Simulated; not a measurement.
Db87+, configuration [Ar] (the NIST ground configuration).

Method: Dirac Kohn-Sham, PBE, spin-unpolarised, spherical densities, point nucleus; computed with a radial shooting solver on a logarithmic mesh with Libxc functionals.

Energy parts (eV):
total: -803653.74
kinetic: 1171030.64
electron-nucleus: -2032740.42
Hartree: 66289.51
exchange-correlation: -8233.48

Orbitals (lengths in bohr, moments of r in powers of bohr; r(max) is where P^2 peaks):
| orbital | occ. | eigenvalue (eV) | r(max) |
|---|---|---|---|
| 1s1/2 | 2 | -170275.2 | 0.006164 |
| 2s1/2 | 2 | -40114.44 | 0.03883 |
| 2p1/2 | 2 | -39145.31 | 0.02642 |
| 2p3/2 | 4 | -31444.20 | 0.03713 |
| 3s1/2 | 2 | -15674.44 | 0.1079 |
| 3p1/2 | 2 | -15315.63 | 0.09862 |
| 3p3/2 | 4 | -13236.66 | 0.1176 |

The highest occupied level is 3p3/2 at -13236.7 eV. Summed over all electrons, <r^2> = 0.1462 bohr^2, which gives a Langevin (diamagnetic) susceptibility term of -0.116 x 10^-6 cm^3/mol. For comparison, the ionisation energy in NIST's Atomic Spectra Database is 13300 eV (theoretical). In exact Kohn-Sham theory the highest level is minus the ionisation energy, but local and semilocal functionals leave it too shallow, through self-interaction and a potential that decays too fast; potentials with the right tail come closer. The density falls to 0.001 e/bohr^3 at r = 0.40 bohr.

Time and hardware: the run behind this took 0.06 s (wall time) on one thread (processor not recorded).
